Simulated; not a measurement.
U V, configuration [Xe] 4f14 5d10 5f(up 1.5, down 1.5) 6p6 6s(up 1, down 0) (fractional occupations, a model configuration).

Calculated with a radial shooting solver on a logarithmic mesh with Libxc functionals: scalar-relativistic Kohn-Sham, r2SCAN, spin-polarised, spherical densities, finite nucleus; meta-GGA in the generalised Kohn-Sham scheme; Fermi nuclear charge, rms radius 5.8571 fm.

Energy parts (eV):
part                       energy
total                  -760844.12
kinetic                 893592.73
electron-nucleus      -1921533.93
Hartree                 279910.51
exchange-correlation    -12813.43

Orbitals (lengths in bohr, moments of r in powers of bohr; r(90%) holds 90 % of the orbital's charge):
| orbital | occ. | eigenvalue (eV) | <r^4> | <r> | r(90%) |
|---|---|---|---|---|---|
| 1s up | 1 | -116089.2 | 1.962e-07 | 0.01366 | 0.0253 |
| 1s down | 1 | -116089.1 | 1.962e-07 | 0.01366 | 0.0253 |
| 2s up | 1 | -21774.44 | 0.00002686 | 0.05732 | 0.0896 |
| 2s down | 1 | -21774.41 | 0.00002686 | 0.05732 | 0.0896 |
| 2p up | 3 | -18106.01 | 0.00002444 | 0.05340 | 0.0874 |
| 2p down | 3 | -18105.97 | 0.00002444 | 0.05340 | 0.0874 |
| 3s up | 1 | -5540.990 | 0.0009454 | 0.1478 | 0.217 |
| 3s down | 1 | -5540.944 | 0.0009453 | 0.1478 | 0.217 |
| 3p up | 3 | -4518.741 | 0.001128 | 0.1520 | 0.228 |
| 3p down | 3 | -4518.693 | 0.001128 | 0.1520 | 0.228 |
| 3d up | 5 | -3626.943 | 0.0008733 | 0.1384 | 0.214 |
| 3d down | 5 | -3626.893 | 0.0008733 | 0.1384 | 0.214 |
| 4s up | 1 | -1448.816 | 0.01910 | 0.3202 | 0.457 |
| 4s down | 1 | -1448.699 | 0.01909 | 0.3202 | 0.457 |
| 4p up | 3 | -1113.622 | 0.02647 | 0.3445 | 0.497 |
| 4p down | 3 | -1113.496 | 0.02646 | 0.3445 | 0.497 |
| 4d up | 5 | -773.6087 | 0.03341 | 0.3578 | 0.529 |
| 4d down | 5 | -773.4669 | 0.03340 | 0.3578 | 0.529 |
| 4f up | 7 | -413.7951 | 0.03882 | 0.3547 | 0.549 |
| 4f down | 7 | -413.6578 | 0.03880 | 0.3547 | 0.549 |
| 5s up | 1 | -352.0249 | 0.3504 | 0.6690 | 0.944 |
| 5s down | 1 | -351.8135 | 0.3496 | 0.6690 | 0.943 |
| 5p up | 3 | -248.6918 | 0.5750 | 0.7520 | 1.07 |
| 5p down | 3 | -248.4896 | 0.5707 | 0.7512 | 1.07 |
| 5d up | 5 | -138.3302 | 1.185 | 0.8827 | 1.29 |
| 5d down | 5 | -137.9212 | 1.166 | 0.8798 | 1.28 |
| 5f up | 1.5 | -39.1793 | 8.230 | 1.334 | 2.09 |
| 5f down | 1.5 | -38.4404 | 8.471 | 1.337 | 2.11 |
| 6s up | 1 | -85.4992 | 7.763 | 1.453 | 2.05 |
| 6s down | 0 | -83.8694 | 7.942 | 1.459 | 2.06 |
| 6p up | 3 | -59.1164 | 15.66 | 1.725 | 2.45 |
| 6p down | 3 | -58.0022 | 16.32 | 1.743 | 2.48 |

The highest occupied level is 5f down at -38.440 eV. The configuration is held as typed, so some empty levels lie below it. Spin moment in Bohr magnetons: 1. The density falls to 0.001 e/bohr^3 at r = 3.45 bohr. The electron density at the nucleus is 6.762e+06 e/bohr^3 (large components only).

Cost: the run behind this took 0.32 s of wall time on one thread (processor not recorded).
